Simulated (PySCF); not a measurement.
## Correlation energy of Sg(78+) (seaborgium, charge +78)

Starting occupation: [Ar] 3d10. All numbers are calculated (PySCF 2.14, X2C-1e with screened-nucleus spin-orbit coupling, Gaussian nucleus, in an uncontracted even-tempered set (17 s from 11 bohr⁻², ratio 2.6; 15 p from 14 bohr⁻², ratio 2.6; 10 d from 14 bohr⁻², ratio 2.6; 5 f from 15 bohr⁻², ratio 2.8)). Frozen: [Ar]; 10 electrons correlated; the 90 highest virtual spinors left out.

MP2 pair energies summed by pair of shells (mhartree):

```tsv
pair	energy	share (%)
3d3/2-3d5/2	-193.46	49.5
3d5/2-3d5/2	-137.73	35.2
3d3/2-3d3/2	-59.98	15.3
```

Total MP2 correlation energy: -391.17 mhartree.

The virtual space was cut to 70 spinors, which keep -386.46 of the -391.17 mhartree of MP2 correlation.

```tsv
level	correlation energy (mhartree)
CCSD	-384.16
(T)	-0.07
CCSD(T)	-384.23
```

Diagnostics: T1 = 2.2e-05, largest double amplitude 0.004.

Problem. Is a single reference adequate?

Solution. Yes: T1 lies below 0.03 and no double amplitude reaches 0.07.

At this charge the one-electron X2C treatment keeps the bare 1/r₁₂, with no two-electron picture change or Breit term. The effect here is smaller than on the frozen 1s shell.

Cost: of two timed runs behind this, the shorter took 4.6 s of wall time and the longer 81 s, on one thread of Arm Neoverse V1. The hosts were shared with other jobs. Work shared with other runs, such as the integrals, isn't counted.
